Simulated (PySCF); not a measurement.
Multinuclear NMR of C₄H₁₂N₂OSi

Geometry:
```tsv
atom	x (Å)	y (Å)	z (Å)
C1	-1.996	-1.033	-0.271
C2	-1.230	0.181	0.250
C3	-0.963	1.158	-0.894
Si4	0.387	-0.371	1.110
N5	1.155	1.068	1.702
C6	1.586	-1.060	-0.223
N7	2.408	-0.162	-0.811
O8	1.587	-2.232	-0.552
H9	-2.913	-0.726	-0.773
H10	-1.386	-1.589	-0.980
H11	-2.261	-1.704	0.543
H12	-1.866	0.691	0.982
H13	-0.369	0.678	-1.669
H14	-0.427	2.036	-0.541
H15	-1.900	1.486	-1.342
H16	0.108	-1.433	2.085
H17	2.062	0.973	2.134
H18	0.595	1.702	2.252
H19	3.033	-0.457	-1.546
H20	2.384	0.805	-0.543
```

Gas phase, one conformer, rapidly exchanging positions averaged, no relativistic terms. Shieldings: GIAO PBE0/pcSseg-1; structure optimised with GFN2-xTB; PySCF 2.14.0 with density-fitted response routines.

Problem. What are the 29Si shifts?

Solution. 
| atoms | environment | σ (ppm) | δ (ppm) |
| --- | --- | --- | --- |
| Si4 | silicon bonded to 2 C, N, H | 374.7 | -28.1 |

Shieldings were converted by a linear fit to measured shifts: 29Si: δ = 279.94 − 0.822σ (rms 8.9 ppm, 72 shifts, 25.8 ppm with the 6 outliers that the fit left out vs TMS, solution or neat liquid). Occasional misses reach two or three times the rms, and more in compound classes unlike the fitted ones.

On a 400 MHz spectrometer 29Si resonates near 79.5 MHz, so 1 ppm is 79.5 Hz.

Problem. Where does 15N resonate?

Solution. 
| atoms | environment | σ (ppm) | δ (ppm) |
| --- | --- | --- | --- |
| N7 | amide-type nitrogen | 133.3 | -270.9 |
| N5 | nitrogen bonded to Si, 2 H | 251.2 | -379.5 |

Shieldings were converted by a linear fit to measured shifts: 15N: δ = -148.07 − 0.921σ (rms 6.3 ppm, 71 shifts vs CH3NO2, solution or neat liquid). Occasional misses reach two or three times the rms, and more in compound classes unlike the fitted ones.

On a 300 MHz spectrometer 15N resonates near 30.4 MHz, so 1 ppm is 30.4 Hz.

Problem. Where does 17O resonate?

Solution. 
| atoms | environment | σ (ppm) | δ (ppm) |
| --- | --- | --- | --- |
| O8 | amide-type carbonyl oxygen | -163.4 | 415.5 |

Shieldings were converted by a linear fit to measured shifts: 17O: δ = 266.70 − 0.911σ (rms 10.7 ppm, 155 shifts, 12.2 ppm with the 3 outliers that the fit left out vs liquid water, solution or neat liquid). Occasional misses reach two or three times the rms, and more in compound classes unlike the fitted ones.

On a 400 MHz spectrometer 17O resonates near 54.2 MHz, so 1 ppm is 54.2 Hz.

Hydrogen bonding in solution shields acid and N–H amide carbonyl oxygens by tens of ppm.

The PBE0/pcSseg-1 NMR shielding run behind this (20 atoms in its input) took 20 s (wall time) on one thread of AMD EPYC 9B45, with a peak memory of 0.85 GiB. The host was shared, so the time is rough.
